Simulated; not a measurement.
Born–Oppenheimer molecular dynamics of ClH$_{8}$NOSi (12 atoms, charge 0, multiplicity 1). It starts from a rough guess of a transition structure, not a stationary point.

Computed with UKS PBE-D4/STO-3G.

```
ensemble                      : NVE (velocity Verlet)
time step                     : 0.5 fs
steps asked                   : 150
starting velocities drawn for : 300 K
seed                          : 941110
```

Frames 5 fs apart, positions in Å, forces in eV/Å.

Velocities at 15.0 fs (Å/ps):

```
Si 1.22 -8.11 8.84
H 18.38 9.99 -11.82
H -15.31 13.67 -9.53
H 11.87 43.72 27.49
Cl 3.23 4.32 -1.72
H 46.09 -12.38 -0.61
O -5.91 -1.06 -3.88
H 33.53 -4.62 3.46
N -9.48 5.88 -5.47
H -2.90 -52.55 -9.23
H -8.96 -6.38 -31.25
H -4.44 17.99 -16.66
```

```xyz
12
Properties=species:S:1:pos:R:3:forces:R:3 time_fs=15.0 energy_less_start_eV=-0.664 T=810
Si -1.115 -0.036 -1.057 -0.98 -0.10 -2.49
H 0.267 -0.470 -0.896 1.27 -0.22 -0.33
H -1.292 -1.098 -2.056 -0.63 -0.14 -0.22
H -2.546 0.356 -0.872 0.39 -0.13 0.15
Cl -0.560 1.872 -1.956 0.07 -0.13 -0.03
H 0.082 0.073 1.032 1.11 -0.29 0.54
O -0.949 0.216 0.744 -1.93 3.14 1.43
H 1.347 -0.589 0.040 -0.26 -0.41 -1.49
N 1.389 -0.343 1.059 2.52 0.28 1.56
H -1.022 1.292 0.685 -0.02 -2.06 0.68
H 2.266 0.361 1.088 -1.70 -1.82 0.62
H 1.607 -1.309 1.548 0.17 1.89 -0.43
12
Properties=species:S:1:pos:R:3:forces:R:3 time_fs=20.0 energy_less_start_eV=-0.457 T=650
Si -1.112 -0.074 -1.023 -0.05 1.86 -2.90
H 0.438 -0.452 -1.000 -0.66 -0.34 -0.19
H -1.429 -1.054 -2.100 -0.07 -0.18 0.56
H -2.453 0.529 -0.753 -0.18 -0.68 -0.62
Cl -0.544 1.893 -1.965 0.10 -0.66 0.15
H 0.190 0.029 1.045 -1.92 0.56 -0.08
O -0.976 0.203 0.739 1.63 -0.05 2.22
H 1.412 -0.635 -0.067 -1.44 0.58 0.88
N 1.360 -0.314 1.031 0.44 -1.81 -2.45
H -1.080 1.227 0.700 -0.15 -0.22 0.35
H 2.168 0.282 1.045 2.02 2.22 0.83
H 1.621 -1.171 1.527 0.27 -1.26 1.26
12
Properties=species:S:1:pos:R:3:forces:R:3 time_fs=25.0 energy_less_start_eV=-0.428 T=627
Si -1.109 -0.097 -1.015 0.13 2.38 -3.44
H 0.470 -0.505 -1.135 -1.47 -0.09 0.64
H -1.589 -1.060 -2.033 0.33 -0.46 0.41
H -2.397 0.558 -0.754 -0.57 -0.36 -0.23
Cl -0.527 1.909 -1.972 0.05 -1.05 0.30
H 0.022 0.073 1.077 2.46 -0.34 0.68
O -0.987 0.186 0.766 -1.20 0.21 1.16
H 1.230 -0.593 -0.064 0.68 -0.09 -0.23
N 1.357 -0.303 0.982 2.34 0.65 3.02
H -1.167 1.196 0.789 -0.13 -0.31 0.15
H 2.205 0.418 1.151 -2.00 -1.41 -0.97
H 1.657 -1.128 1.649 -0.62 0.86 -1.49
12
Properties=species:S:1:pos:R:3:forces:R:3 time_fs=30.0 energy_less_start_eV=-0.579 T=744
Si -1.109 -0.099 -1.034 -3.34 2.82 -1.23
H 0.246 -0.591 -1.134 1.73 -0.32 0.66
H -1.675 -1.175 -1.872 0.49 -0.47 0.05
H -2.453 0.503 -0.816 0.11 0.09 0.02
Cl -0.509 1.918 -1.978 0.11 -1.26 0.25
H 0.165 0.077 1.181 -1.25 0.08 -0.89
O -1.000 0.164 0.813 0.58 1.48 1.33
H 1.146 -0.546 -0.067 0.73 -0.17 -0.11
N 1.378 -0.289 0.962 -2.21 -0.20 -0.01
H -1.322 1.191 0.927 0.71 -2.32 -0.38
H 2.021 0.469 1.111 1.77 1.72 -0.17
H 1.608 -1.057 1.595 0.56 -1.44 0.48
12
Properties=species:S:1:pos:R:3:forces:R:3 time_fs=35.0 energy_less_start_eV=-0.750 T=874
Si -1.132 -0.081 -1.064 -1.12 -0.09 0.60
H 0.291 -0.713 -0.987 -0.04 0.89 -0.24
H -1.646 -1.370 -1.690 0.47 0.72 0.06
H -2.497 0.465 -0.877 0.18 0.35 0.05
Cl -0.491 1.918 -1.982 0.07 -1.41 0.22
H 0.124 0.081 1.127 -0.10 -0.01 -0.15
O -1.004 0.140 0.874 0.71 -3.06 -1.61
H 1.225 -0.544 -0.107 0.10 -0.07 0.50
N 1.380 -0.269 0.955 0.50 1.05 0.34
H -1.402 1.022 1.017 -0.70 2.37 0.49
H 2.029 0.627 1.002 -0.53 -2.28 0.34
H 1.648 -1.148 1.535 0.46 1.53 -0.61
12
Properties=species:S:1:pos:R:3:forces:R:3 time_fs=40.0 energy_less_start_eV=-0.533 T=708
Si -1.165 -0.060 -1.089 1.61 -0.38 2.15
H 0.368 -0.657 -0.902 -1.31 1.16 -1.09
H -1.525 -1.433 -1.507 -0.44 0.27 -0.54
H -2.507 0.502 -0.929 -0.16 0.18 0.01
Cl -0.473 1.910 -1.984 -0.01 -1.13 0.01
H 0.084 0.095 1.049 0.76 0.21 0.81
O -1.009 0.093 0.917 -3.27 1.83 -1.34
H 1.321 -0.557 -0.073 -0.65 0.04 -0.79
N 1.378 -0.238 0.951 0.68 -0.11 0.45
H -1.509 1.056 1.165 1.99 -2.58 -0.71
H 2.081 0.523 0.956 0.73 0.84 0.22
H 1.828 -1.054 1.424 0.07 -0.32 0.81
12
Properties=species:S:1:pos:R:3:forces:R:3 time_fs=45.0 energy_less_start_eV=-0.590 T=754
Si -1.189 -0.042 -1.096 -0.69 1.25 2.24
H 0.217 -0.358 -1.030 1.48 -0.38 0.09
H -1.495 -1.432 -1.439 -0.63 -0.07 -0.53
H -2.537 0.574 -0.974 0.22 -0.31 0.12
Cl -0.454 1.893 -1.987 -0.23 -0.28 -0.38
H 0.121 0.123 1.125 -1.47 -0.76 -0.13
O -1.042 0.050 0.935 2.46 -3.77 -2.52
H 1.292 -0.539 -0.120 -0.07 0.62 1.12
N 1.396 -0.208 0.950 3.56 0.00 -0.27
H -1.379 0.891 1.237 -1.71 3.86 0.97
H 2.210 0.532 0.955 -1.53 -0.23 -0.47
H 1.975 -0.980 1.454 -1.38 0.05 -0.24
12
Properties=species:S:1:pos:R:3:forces:R:3 time_fs=50.0 energy_less_start_eV=-0.478 T=667
Si -1.214 -0.015 -1.085 1.24 0.29 0.76
H 0.293 -0.136 -1.151 -0.33 -1.55 0.92
H -1.592 -1.417 -1.488 0.18 0.69 -0.11
H -2.537 0.591 -0.984 -0.26 -0.01 0.48
Cl -0.438 1.876 -1.992 -0.69 0.81 -0.81
H -0.033 0.014 1.192 2.20 -0.21 -0.29
O -1.064 -0.012 0.929 -2.53 2.88 0.35
H 1.236 -0.430 -0.031 0.01 -0.84 -1.80
N 1.454 -0.180 0.948 -0.57 1.13 2.08
H -1.366 0.995 1.320 0.64 -2.95 -1.54
H 2.151 0.614 0.868 -0.11 -0.16 0.33
H 1.901 -0.966 1.490 0.21 -0.08 -0.38
12
Properties=species:S:1:pos:R:3:forces:R:3 time_fs=55.0 energy_less_start_eV=-0.640 T=792
Si -1.231 0.016 -1.066 1.23 0.74 1.69
H 0.360 -0.251 -1.075 -0.87 -0.94 0.56
H -1.663 -1.280 -1.579 0.26 -0.27 -0.38
H -2.575 0.602 -0.895 0.18 0.20 0.17
Cl -0.425 1.862 -2.002 -0.56 0.25 -0.48
H 0.110 -0.136 1.161 -0.69 1.07 -0.43
O -1.102 -0.057 0.918 2.78 -4.54 -2.19
H 1.217 -0.424 -0.129 0.43 0.43 1.07
N 1.496 -0.141 0.963 -2.93 -1.07 -1.78
H -1.329 0.828 1.202 -0.96 3.94 1.13
H 2.113 0.712 0.849 0.23 -0.42 0.79
H 1.882 -0.989 1.466 0.89 0.61 -0.16
12
Properties=species:S:1:pos:R:3:forces:R:3 time_fs=60.0 energy_less_start_eV=-0.952 T=1033
Si -1.238 0.052 -1.035 0.49 -0.94 0.73
H 0.234 -0.568 -0.883 -0.35 0.70 -0.61
H -1.680 -1.167 -1.749 -0.07 0.33 -0.18
H -2.575 0.656 -0.766 0.45 0.20 -0.16
Cl -0.417 1.850 -2.015 -0.17 -0.45 -0.04
H 0.146 -0.083 1.061 -1.47 0.07 0.60
O -1.113 -0.127 0.890 1.51 3.22 0.57
H 1.279 -0.373 -0.098 0.28 -0.06 -0.19
N 1.494 -0.117 0.957 0.26 0.39 0.03
H -1.360 0.933 1.147 0.54 -2.96 -0.42
H 2.131 0.768 0.993 -0.96 -1.03 -0.05
H 2.050 -0.918 1.407 -0.50 0.52 -0.26
12
Properties=species:S:1:pos:R:3:forces:R:3 time_fs=65.0 energy_less_start_eV=-0.836 T=941
Si -1.240 0.079 -0.998 0.62 -2.08 -2.15
H 0.029 -0.745 -0.820 0.40 0.99 -0.91
H -1.716 -0.981 -1.955 -0.47 0.82 0.34
H -2.489 0.761 -0.658 -0.12 0.27 0.14
Cl -0.409 1.836 -2.029 0.07 -0.52 0.16
H -0.076 -0.027 1.058 2.29 -1.09 0.35
O -1.100 -0.173 0.865 -0.69 -0.72 0.61
H 1.410 -0.316 -0.106 0.32 0.42 0.46
N 1.481 -0.093 0.952 -0.92 -0.48 -0.07
H -1.381 0.743 1.094 -1.46 1.96 1.33
H 2.057 0.757 1.111 0.25 1.31 -0.54
H 2.152 -0.806 1.333 -0.29 -0.88 0.27
12
Properties=species:S:1:pos:R:3:forces:R:3 time_fs=70.0 energy_less_start_eV=-1.076 T=1129
Si -1.238 0.093 -0.977 -1.34 0.88 -1.75
H -0.062 -0.732 -0.954 1.24 -0.23 -0.35
H -1.856 -0.634 -2.097 -0.44 -0.21 0.32
H -2.408 0.918 -0.531 0.19 -0.18 -0.05
Cl -0.401 1.818 -2.042 0.42 -0.17 0.15
H 0.037 -0.171 1.132 -1.06 0.19 -0.64
O -1.095 -0.214 0.854 0.05 1.77 2.36
H 1.589 -0.190 -0.089 -0.38 0.05 -0.80
N 1.461 -0.071 0.949 1.90 0.92 1.03
H -1.567 0.690 1.239 1.23 -2.11 -0.37
H 1.960 0.914 1.128 -0.91 -1.88 -0.06
H 2.173 -0.824 1.305 -0.90 0.97 0.16
```

Of the whole run (75 fs, mean temperature of the second half 852 K): The conserved energy stayed within 0.78 meV per atom of its start (net change -0.63 meV per atom), so the integration is sound. The system heated up, since it started high on the potential surface and ran downhill. A run of 0.075 ps of so small a system gives no equilibrium averages. The orbitals stay closed-shell, which can raise the energy where a bond breaks towards radicals; this wasn't checked here. Limits of this set-up: minimal basis.

Time of the run: 6.7 min on 1 thread of Arm Neoverse V2, on a shared host, peak memory 0.11 GiB.
